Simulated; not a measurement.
A set of 12 reactions (hydrolysis), with CCSD(T)/CBS values in kJ/mol:

```
                                                            reaction     ΔE
                             `N[SiH]1BN1` + H₂O → `O[SiH]1BN1` + NH₃  -34.4
                       `O=C(S)O[SiH3]` + H₂O → `O=C(O)O[SiH3]` + H₂S  -20.4
                                       `C=NCO` + H₂O → `OCO` + `C=N`   17.0
                       `C=C(F)[SiH2]N` + H₂O → `C=C(F)[SiH2]O` + NH₃  -37.2
           `C=C[O][AlH][SnH3]` + H₂O → `[OH][SnH3]` + `C=C[O][AlH2]`   35.7
                 `[F][Sc]([F])[Cl]` + H₂O → `[OH][Sc]([F])[F]` + HCl   41.3
                                `COB(F)Br` + H₂O → `OB(F)Br` + CH₃OH    8.5
      `N[Si@H](F)N[Si@@H](N)Cl` + H₂O → `N[SiH](O)Cl` + `N[SiH](N)F`  -33.8
                           `N[SiH](O)Br` + H₂O → `O[SiH](O)Br` + NH₃  -42.7
`C[SiH]([SiH3])[NH][AlH2]` + H₂O → `C[SiH](O)[SiH3]` + `[NH2][AlH2]`  -28.0
  `[O]=[Ta]([OH])([OH])[F]` + H₂O → `[O]=[Ta]([OH])([OH])[OH]` + H–F   72.2
               `[SiH3][O][Cd][Br]` + H₂O → `[OH][Cd][O][SiH3]` + HBr  143.2
```

Gas-phase electronic energies from the program, PBE0-D4/def2-TZVP geometries. CCSD(T)/CBS is the MP2 limit (def2-TZVPP, def2-QZVPP) plus CCSD(T) − MP2 in def2-TZVPP, frozen cores. This one scheme is used for every species. DFT in def2-TZVPP. B3LYP here is the variant with VWN-RPA as its local correlation; programs differ in this. def2 core potentials past Kr. For Br, Cd, Sc, Sn, Ta outer-core shells are correlated without core-valence functions, which leaves a few kJ/mol of doubt a bond. Scalar relativity is left out up to krypton. One conformer a species, not always the lowest.

Task: Give the mean, mean absolute and largest difference (level minus CCSD(T)/CBS, kJ/mol) for: PBE-D4, r2SCAN-D4, ωB97X-V, ωB97M-V, PBE, r2SCAN, B3LYP, HF/def2-TZVPP, SCS-MP2/def2-TZVPP, CCSD/def2-TZVPP, HF/def2-QZVPP, MP2/def2-QZVPP, MP2/CBS(def2), CCSD/CBS(def2). (An estimate is asked.)

Result: Computed: 
| level | mean | mean absolute | largest |
| --- | --- | --- | --- |
| PBE-D4 | -0.9 | 3.3 | -15.2 |
| r2SCAN-D4 | -3.5 | 5.5 | -8.8 |
| ωB97X-V | -4.5 | 5.7 | -13.1 |
| ωB97M-V | -3.4 | 4.4 | -10.2 |
| PBE | -3.4 | 5.3 | -16.0 |
| r2SCAN | -4.3 | 6.4 | 9.1 |
| B3LYP | -7.2 | 8.6 | -14.7 |
| HF/def2-TZVPP | -7.6 | 15.1 | -34.0 |
| SCS-MP2/def2-TZVPP | -4.5 | 4.5 | -12.1 |
| CCSD/def2-TZVPP | -3.8 | 4.1 | -12.5 |
| HF/def2-QZVPP | -7.6 | 15.0 | -33.1 |
| MP2/def2-QZVPP | 0.0 | 1.8 | 4.4 |
| MP2/CBS(def2) | 1.3 | 2.2 | 7.2 |
| CCSD/CBS(def2) | -0.8 | 1.7 | -5.3 |

The largest T1 diagnostic in the set is 0.020, for `[O]=[Ta]([OH])([OH])[F]` (customary mark 0.02).

CCSD(T)/CBS is a level of theory with its own doubt, and the functionals carry their triple-zeta basis error, so these figures describe this set and don't rank the functionals.

Wall times of runs on species here (2 to 15 atoms): PBE-D4/def2-TZVPP single point (35 runs), 0.2 to 12 s each on 2 to 4 threads, plus one NVIDIA H100 GPU for 3 of the runs; r2SCAN-D4/def2-TZVPP single point (35 runs), 0.45 to 14 s each on 2 to 4 threads, plus one NVIDIA H100 GPU for 3 of the runs; B97M-V/def2-TZVPP single point (29 runs), 0.45 to 16 s each on 2 to 4 threads; wB97M-V/def2-TZVPP single point (35 runs), 0.55 to 26 s each on 2 to 4 threads, plus one NVIDIA H100 GPU for 3 of the runs; PBE0-D4/def2-TZVP relaxation (35 runs), 0.6 to 90 s each on 2 to 4 threads, plus one NVIDIA H100 GPU for 3 of the runs; PBE0-D4/def2-TZVP vibrational analysis (29 runs), 0.8 s to 2.8 min each on 2 to 4 threads. They ran on various AMD EPYC, Arm Neoverse and Intel Xeon processors (where recorded). Some hosts and some GPUs were shared, and the program was a development build.
